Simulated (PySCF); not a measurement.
C6H6BF2N.
Structure used (PBE0-D3(BJ)/def2-SVP), in Å, numbered top down from 1:
```xyz
16
C6H6BF2N angstrom
N      0.8503   -2.0072    0.0312
C      0.1228   -0.8671   -0.0976
C     -1.1583   -0.9220   -0.6899
C     -1.9181    0.2239   -0.8475
C     -1.4433    1.4723   -0.4254
C     -0.1890    1.5365    0.1578
C      0.6178    0.3948    0.3377
B      1.9832    0.5813    1.0063
F      2.8245   -0.4327    1.2423
F      2.4101    1.7715    1.3979
H      0.4450   -2.8939   -0.2224
H      1.7371   -1.9989    0.5114
H     -1.5472   -1.8868   -1.0265
H     -2.9053    0.1453   -1.3109
H     -2.0489    2.3712   -0.5530
H      0.2019    2.4992    0.4973
```

Method used: TDDFT CAM-B3LYP/def2-SVPD, vertical, gas phase, core orbitals frozen in the response (PySCF).

Transition dipole moments from the ground state, in atomic units and in the frame of the coordinates above (overall signs are arbitrary), for the states with f of 0.002 or more among the lowest 9:

| state | E (eV) | μx | μy | μz |
| --- | --- | --- | --- | --- |
| S1 | 4.193 | -0.456 | -0.787 | -0.344 |
| S2 | 5.396 | -0.070 | 0.544 | 0.065 |
| S4 | 6.160 | 1.645 | -0.817 | 0.612 |
| S5 | 6.333 | 0.133 | -0.073 | 0.033 |
| S7 | 6.700 | -0.394 | -0.784 | -0.312 |
| S8 | 7.046 | 0.055 | 0.025 | -0.134 |
| S9 | 7.289 | -0.159 | -0.070 | 0.330 |

(1) Work out the oscillator strengths.

(2) What angle do the transition dipoles of S1 and S7 make?

(3) How is the summed strength of these states shared among x, y and z?

(4) What peak molar absorption coefficient would the strongest computed level give as a lone Gaussian band 0.5 eV wide at half height?

Results:

(1) f = (2/3) ΔE |μ|² with ΔE in hartree (27.2114 eV).

```tsv
state	|μ|² (au)	|μ| (D)	f
S1	0.946	2.47	0.097
S2	0.305	1.40	0.040
S4	3.749	4.92	0.566
S5	0.024	0.39	0.004
S7	0.868	2.37	0.142
S8	0.022	0.37	0.004
S9	0.139	0.95	0.025
```

(2) |cos θ| = |μa·μb| / (|μa| |μb|) = 1.00, so θ ≈ 3° (taken between 0 and 90°, since the signs are arbitrary).

(3) (2/3) Σ ΔE μα² gives 0.464 for x, 0.306 for y and 0.108 for z, 0.878 in all.

(4) ε(max) = 2.175×10⁸ f / FWHM, with the width in cm⁻¹. S4: 2.175×10⁸ × 0.5658 / 4033 ≈ 31000 L mol⁻¹ cm⁻¹.

The vertical ionisation energy (ΔSCF) is 8.03 eV, 0.74 eV above S9.

Timing: the TDDFT CAM-B3LYP/def2-SVPD run behind this (16 atoms in its input) needed 3 min of wall time on one thread of Arm Neoverse V2, with a peak memory of 1.4 GiB. The host was shared with other jobs, which can slow a run.
